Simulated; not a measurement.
The numbers below are computed, except where a source is named.
Nb21+, 20 electrons, occupied as [Ar] 3d2 (the NIST ground configuration). Code: a radial shooting solver on a logarithmic mesh with Libxc functionals. Model: scalar-relativistic Kohn-Sham, BLYP, spin-polarised, spherical densities, finite nucleus; open shells are filled with parallel spins first (spin-orbit coupling, left out, can overturn this in heavy ions); Fermi nuclear charge, rms radius 4.324 fm.

Local quantities along the radius. ELF = 1/(1 + alpha^2) is the electron localisation function; alpha = (tau - tau_W)/tau_unif compares the Pauli kinetic energy density with that of the uniform gas (summed over spins); s = |grad rho|/(2 (3 pi^2)^(1/3) rho^(4/3)) is the reduced gradient; -r V(r) is the screened charge that the Kohn-Sham potential of spin up presents (atomic units); 4 pi r^2 rho is in e/bohr. tau is taken from the large components.

r (bohr)    ELF    alpha       s  -r V(r)  4 pi r^2 rho
0.001384  1.000  0.02183  0.6223    40.83         1.377
0.001759  1.000  0.02193  0.5733    40.77         2.110
0.002254  1.000  0.02247  0.5357    40.69         3.253
0.002865  0.999  0.02353  0.5099    40.59         4.890
0.003642  0.999  0.02526  0.4932    40.46         7.252
0.004668  0.999  0.02806  0.4845    40.30         10.70
0.005934  0.999  0.03222  0.4839    40.10         15.25
0.007543  0.999  0.03864  0.4913    39.84         21.13
0.009666  0.998  0.04930  0.5081    39.51         28.52
0.01229   0.996  0.06673  0.5344    39.11         36.42
0.01562   0.991  0.09785  0.5723    38.62         44.01
0.02002   0.975   0.1605  0.6248    38.00         49.83
0.02545   0.924   0.2870  0.6846    37.29         51.91
0.03235   0.765   0.5540  0.7326    36.44         50.03
0.04146   0.474    1.054  0.7064    35.42         45.94
0.0527    0.316    1.471  0.5403    34.28         44.25
0.067     0.393    1.242  0.3436    33.02         48.61
0.08585   0.641   0.7478  0.3028    31.63         57.82
0.1091    0.795   0.5083  0.4048    30.18         62.63
0.1387    0.779   0.5325  0.5838    28.68         55.03
0.1778    0.453    1.098  0.7553    27.14         37.83
0.226     0.186    2.091  0.5329    25.69         27.07
0.2873    0.436    1.138  0.2359    24.46         28.89
0.3653    0.793   0.5106  0.3961    23.39         31.19
0.4681    0.840   0.4361  0.7798    22.49         22.03
0.595     0.698   0.6572   1.508    21.91         8.992
0.7564    0.270    1.643   3.320    21.56         1.908
0.9694    0.017    7.638   9.358    21.56        0.1695
1.232     0.000    66.19   34.49    22.13      0.006252

On this mesh the ELF has minima near r = 0.053, 0.23 bohr, which separate the shells, and maxima near 0.12 (0.81), 0.42 (0.84).

Timing: the calculation behind this took 0.2 s of wall time on one thread of Arm Neoverse N1. The host was shared with other jobs, which can slow a run.
